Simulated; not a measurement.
Reactions of CH4BClO2 (`COB(O)Cl`).

Isolated molecules relaxed with PBE0-D4/def2-TZVP; ΔE leaves out vibrations. CBS: MP2 limit from def2 TZ/QZ plus the TZ coupled-cluster correction, frozen cores. Small cases extrapolate CCSD(T) itself. Double bonds are as drawn, so ΔE can hold a change between cis and trans. No spin–orbit coupling; open shells (•) take unrestricted orbitals. Elements past krypton have def2 core potentials. For Br, Mg, Sb outer-core shells are correlated without core-valence functions, which leaves a few kJ/mol of doubt a bond. Scalar relativity is left out up to krypton. Each species was taken in one conformer, which may not be the lowest.

```csv
reaction,CCSD(T)/CBS(def2) (kJ/mol)
`COB(O)Cl` + H₂ → `OBCl` + CH₃OH,106
`COB(O)Cl` + H₂S → `COB(O)S` + HCl,23
`COB(O)Cl` + HBr → `COB(O)Br` + HCl,?
`COB(O)Cl` + `[F][SbH][SiH3]` → `OB([SiH3])Cl` + `C[O][SbH][F]`,129
`COB(O)Cl` + H–F → `COB(O)F` + HCl,-52
`COB(O)Cl` + HCl → `OB(Cl)Cl` + CH₃OH,53
`COB(O)Cl` → `CO[B]Cl`• + `[OH]`•,?
`COB(O)Cl` + `N/C=C/[SiH3]` → `C/C([SiH3])=C\N` + `OB(O)Cl`,-57
`COB(O)Cl` + CH₃SH → `CSB(O)Cl` + CH₃OH,?
`COB(O)Cl` + `C[CH](C)[Mg][F]` → `COB(O)C(C)C` + `[F][Mg][Cl]`,-147
```

(1) Fill in the missing values. (An estimate is asked.)

Largest T1 diagnostic: 0.015, for `C[O][SbH][F]`.

Extrapolated directly: `COB(O)Cl` + H₂ → `OBCl` + CH₃OH; `COB(O)Cl` + H₂S → `COB(O)S` + HCl; `COB(O)Cl` + HCl → `OB(Cl)Cl` + CH₃OH; `COB(O)Cl` → `CO[B]Cl`• + `[OH]`•.

## Answers

(1) Computed: `COB(O)Cl` + HBr → `COB(O)Br` + HCl: +5.8 kJ/mol; `COB(O)Cl` → `CO[B]Cl`• + `[OH]`•: +633.6 kJ/mol; `COB(O)Cl` + CH₃SH → `CSB(O)Cl` + CH₃OH: +58.2 kJ/mol.

Wall times of runs on species here (2 to 18 atoms): PBE0-D4/def2-TZVP relaxation (25 runs), 0.15 s to 1.7 min each on 2 to 4 threads, plus one NVIDIA H100 GPU for 3 of the runs; PBE0-D4/def2-TZVP vibrational analysis (20 runs), 0.15 s to 4 min each on 2 to 4 threads. They ran on various AMD EPYC, Arm Neoverse and Intel Xeon processors (where recorded). Some hosts and some GPUs were shared with other jobs. The program was a development build.
